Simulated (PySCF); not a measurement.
Caution: the highest occupied level lies above zero, although the basis has diffuse functions. Self-interaction error pushes an anion's levels up, and this run alone does not show whether the triplet anion binds its extra electron.

# CH$_{4}$Al, SMILES `[CH3][AlH-]` (charge -1, multiplicity 3)

Calculation: PBE0-D3(BJ)/def2-TZVPD (PySCF 2.14.0).

```json
{
 "highest_occupied_spin_orbital": "1.57 eV",
 "total_energy": "-282.7468 Ha",
 "cost": "around 40 core-seconds (rough)"
}
```

```xyz
6

C     -0.6456    -0.0003     0.0490
Al     1.2916    -0.0262     0.6499
H     -0.8807     0.9085    -0.5179
H     -1.3193    -0.0305     0.9124
H     -0.8842    -0.8648    -0.5823
H      2.4382     0.0132    -0.5111
```
Charge -1, spin multiplicity 3.
